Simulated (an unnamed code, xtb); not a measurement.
## Relative energy of two isomers of CHBClF3

Structure I: `FB(F)[C@H](F)Cl`, a singlet. Structure II: `FB(Cl)C(F)F`, a singlet. Both are isolated molecules in the gas phase, relaxed with PBE0-D3(BJ)/def2-SVP; the shapes shown needn't be the lowest conformers.

I (Å):

```xyz
7

C    -1.0490    2.9334    0.4923
B     0.2460    3.8373    0.5963
Cl   -2.2732    4.1268   -0.0785
F     0.4575    4.5589    1.6736
F     1.1078    3.8932   -0.3884
F    -0.9271    1.9273   -0.3959
H    -1.4277    2.5401    1.4478
```

II (Å):

```xyz
7

C     0.0685   -0.6537   -0.2090
B     0.8554    0.6923   -0.5711
Cl    0.5267    1.5997   -2.0133
F     1.7913    1.0967    0.2561
F     0.9138   -1.6887   -0.4791
F    -1.0501   -0.8107   -0.9442
H    -0.2081   -0.7160    0.8610
```

Quicker runs give these differences E(II) − E(I): GFN2-xTB +10.8 kcal/mol; HF/STO-3G +19.3 kcal/mol (at GFN2-xTB geometries); r2SCAN-D4/def2-SVP +15.3 kcal/mol (at GFN2-xTB geometries).

Q: Estimate E(II) − E(I) at the level CCSD(T)/def2-SVP + ΔMP2/def2-TZVPP.

A: Calculated at CCSD(T)/def2-SVP + ΔMP2/def2-TZVPP: E(II) − E(I) = +16.4 kcal/mol, so structure I lies lower.

Level by level:

```
                             level              geometry  E(II) − E(I) (kcal/mol)  departure from the last row (kcal/mol)  job, with rough time for the two
                          GFN2-xTB              GFN2-xTB                     +10.8                                    −5.6                      optimisation
                         HF/STO-3G              GFN2-xTB                     +19.3                                    +3.0              single point, 0.44 s
                r2SCAN-D4/def2-SVP              GFN2-xTB                     +15.3                                    −1.1               single point, 5.2 s
              PBE0-D3(BJ)/def2-SVP  PBE0-D3(BJ)/def2-SVP                     +13.6                                    −2.8                optimisation, 84 s
                       HF/def2-SVP  PBE0-D3(BJ)/def2-SVP                     +12.7                                    −3.7           part of the CCSD(T) run
                      MP2/def2-SVP  PBE0-D3(BJ)/def2-SVP                     +14.6                                    −1.8           part of the CCSD(T) run
                  CCSD(T)/def2-SVP  PBE0-D3(BJ)/def2-SVP                     +13.9                                    −2.5                      single point
CCSD(T)/def2-SVP + ΔMP2/def2-TZVPP  PBE0-D3(BJ)/def2-SVP                     +16.4                                                        single point, 42 s
```

As drawn, II has 1 B–Cl, 1 C–F in place of 1 B–F, 1 C–Cl.

The levels shown agree on the order. The largest departure from CCSD(T)/def2-SVP + ΔMP2/def2-TZVPP is that of GFN2-xTB, 5.6 kcal/mol. The last row adds to CCSD(T) the change of the MP2 difference between the two basis sets, here +2.5 kcal/mol.

With harmonic frequencies from PBE0-D3(BJ)/def2-SVP (ideal gas, rigid rotor, one conformer each, 298.15 K, 1 atm): on the last row, ΔE + ΔZPE = +16.4 kcal/mol. A mode under 50 cm⁻¹ makes harmonic enthalpies and free energies unreliable, so none is given.

The correlated steps freeze 10 core orbitals. Run with the unnamed code, xtb 6.7.1; the last row on 1 thread of Arm Neoverse V1 on a shared host.

Wall time of the runs with 7 atoms in the input: unnamed code (12 runs), 0.22 s to 1.7 min each. They ran on one thread of Arm Neoverse V1. The times give a sense of scale. The machines were shared, and the unnamed code was a development build.
